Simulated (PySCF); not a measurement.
Series: lone-pair M6O8 cages. All species are isolated molecules in the gas phase. Each species was relaxed from one start; no search for lower structures was made at this level. In the def2 sets, heavy atoms carry core potentials. Strings in code marks are SMILES.

All values below come from CAM-B3LYP-D3(BJ)/def2-SVP // PBE0-D3(BJ)/def2-SVP (PySCF). Delta-SCF ions had no search for a lower state. 

```tsv
species	vertical ionisation energy (Delta-SCF) (eV)	LUMO (eV)	HOMO–LUMO gap (eV)
Sn6O4(OH)4	7.93	0.55	7.97
Sn6O4(OCH3)4	7.94	0.59	8.08
Pb6O4(OH)4	7.72	0.76	8.07
[Bi6O8]2+	16.56	-7.82	8.26
```
